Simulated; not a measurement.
Basis sets compared for (MeBe-mu-Cl)2 (C2H6Be2Cl2). The state is a singlet with charge 0. Geometry PBE-D4/def2-SVP. The program on 4 threads of Arm Neoverse V1 on a shared host; times are rough, and most runs start from earlier orbitals.

Cartesian coordinates in Å:
```
Be 0.950 -0.642 0.708
Be -0.961 0.718 -0.613
C 2.144 -1.540 1.485
C -2.141 1.531 -1.499
Cl -1.077 -0.960 0.566
Cl 1.059 1.058 -0.440
H 2.450 -2.413 0.863
H 3.071 -0.961 1.687
H 1.800 -1.964 2.454
H -3.160 1.429 -1.069
H -1.932 2.618 -1.605
H -2.202 1.128 -2.537
```

Another isomer (singlet) lies 0.06 eV lower at PBE0-D4/def2-TZVP; other spin states weren't run for this one.

Binding counts from free atoms (Be singlet, C triplet, Cl doublet, H doublet) in the same basis, without a counterpoise term.

```json
{"level": "PBE-D4/def2-SVP", "functions": "112", "energy (Eh)": "-1028.9598", "HOMO (eV)": "-6.74", "LUMO (eV)": "-0.90", "binding per atom (eV)": "3.74", "wall time": "1.1 s"}
{"level": "PBE0-D4/def2-SVP", "functions": "112", "energy (Eh)": "-1029.0706", "HOMO (eV)": "-8.16", "LUMO (eV)": "-0.10", "binding per atom (eV)": "3.70", "wall time": "1.8 s"}
```

**Question.** Estimate the rows for PBE-D4/def2-TZVP (with forces), PBE0-D4/def2-TZVP.

**Answer.** 
```tsv
level	functions	energy (Eh)	HOMO (eV)	LUMO (eV)	binding per atom (eV)	wall time
PBE-D4/def2-TZVP (with forces)	210	-1029.4000	-6.75	-0.90	3.71	2.9 s
PBE0-D4/def2-TZVP	210	-1029.5052	-8.11	-0.20	3.68	4.1 s
```
